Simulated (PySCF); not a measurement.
# Vibration and rotation of TeAt⁺

UHF-CCSD(T) constants of TeAt⁺, ³Σ⁻ (triplet), unpaired electrons π ↑↑ (PySCF, scalar-relativistic core potentials, basis sets Te def2-SVP with ECP28, At def2-SVP with ECP60; masses 129.9062 and 209.9871 u):

- ωe: 197.8 cm⁻¹
- ωexe: 0.432 cm⁻¹
- Be: 0.028288 cm⁻¹
- αe: 7.02e-05 cm⁻¹
- D (centrifugal): 2.31e-09 cm⁻¹

Question: Give the vibrational terms G(v) and spacings up to v = 6.

Answer: G(v) = ωe(v+½) − ωexe(v+½)².

```csv
v,G(v) (cm⁻¹),G(v) − G(v−1),Bv (cm⁻¹)
0,98.8,,0.02825
1,295.7,196.9,0.02818
2,491.8,196.1,0.02811
3,687.0,195.2,0.02804
4,881.4,194.3,0.02797
5,1074.8,193.5,0.02790
6,1267.4,192.6,0.02783
```

Correlated steps freeze 8 core orbitals. Spin–orbit coupling is left out, which matters for elements this heavy, above all for dissociation energies. The state was picked by a PBE0 search and need not be the measured ground state.
